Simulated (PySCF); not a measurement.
Several structures and their simulated spectra, in scrambled order.

A. `C=NC(=C)CCF`
B. SMILES O=C1[SiH2]C[C@@]2(F)C[C@@]12F
C. SMILES C=CC1=CC[C@H](OC=O)C1=O
D. `N1C=C(C)P=C1F`

Spectrum 1. ¹H NMR (300 MHz, computed): δ 3.99 (m, 1H), 3.97 (m, 1H), 2.17 (m, 1H), 2.14 (m, 1H), 2.04 (m, 1H), 1.21 (m, 1H). ¹³C{¹H} NMR (computed): δ 234.2 (C), 93.6 (C), 89.1 (C), 26.0 (CH2), 16.5 (CH2).

Spectrum 2. ¹H NMR (300 MHz, computed): δ 8.07 (br s, 1H), 6.64 (m, 1H), 2.54 (m, 3H). ¹³C{¹H} NMR (computed): δ 195.4 (C), 145.7 (C), 116.2 (CH), 18.9 (CH3).

Spectrum 3. ¹H NMR (300 MHz, computed): δ 8.29 (s, 1H), 7.51 (m, 1H), 7.38 (m, 1H), 6.69 (m, 1H), 6.32 (m, 1H), 5.88 (m, 1H), 3.05 (m, 1H), 2.79 (m, 1H). ¹³C{¹H} NMR (computed): δ 206.1 (C), 166.3 (CH), 164.7 (CH), 144.8 (C), 134.6 (CH), 130.9 (CH2), 73.6 (CH), 37.4 (CH2).

Spectrum 4. ¹H NMR (300 MHz, computed): δ 7.67 (d, 1H), 6.99 (d, 1H), 5.16 (m, 2H), 4.35 (m, 1H), 4.34 (m, 1H), 2.67 (m, 2H). ¹³C{¹H} NMR (computed): δ 163.7 (C), 150.6 (CH2), 98.8 (CH2), 87.9 (CH2), 43.1 (CH2).

[PySCF 2.14: structure optimised with GFN2-xTB; shieldings: GIAO PBE0/pcSseg-1; non-relativistic; a single conformation; equivalent nuclei averaged; no solvent]

Shifts are taken against calculated references (same method and geometry level): ¹H and ¹³C against TMS. Splittings of carbon signals by F and P are missing where no couplings were computed. Where no couplings were computed, multiplicities follow the n + 1 count of equivalent neighbours, and m marks all less simple cases (inequivalent or close neighbours, rings, F or P nearby). Shifts are as computed. Against solution values, carbons near 30 ppm lie about +3 ppm off and those near 130 ppm about +5 ppm. Of 1211 compounds with measured shifts, 218 miss one by over three times the rms of a fit or turn the order of signals round; such compounds aren't used in these exercises. OH and NH positions are gas-phase values without hydrogen bonding to other molecules.

Problem. Match each spectrum to its structure.

Solution. 1–B, 2–D, 3–C, 4–A.

- Spectrum 1 (B): 5 ¹³C signals; δC 93.6 is a three-membered-ring carbon; δC 89.1 is a three-membered-ring carbon.
- Spectrum 2 (D): 4 ¹³C signals; δC 195.4 is an aromatic carbon bearing fluorine; δC 18.9 is a methyl carbon on an aromatic ring.
- Spectrum 3 (C): 8 ¹³C signals; δC 206.1 is a ketone carbonyl carbon; δC 166.3 is a β carbon of a C=C–C=O unit.
- Spectrum 4 (A): 5 ¹³C signals; δC 163.7 is a fully substituted alkene carbon; δC 87.9 is an sp3 CH2 bonded to F.

Run times: 4 timed runs behind this (PBE0/pcSseg-1 NMR shielding; inputs of 12 to 19 atoms) took 33 to 66 s of wall time each, on one thread of Arm Neoverse V1 (where recorded). Some hosts were shared with other jobs, which can slow a run.
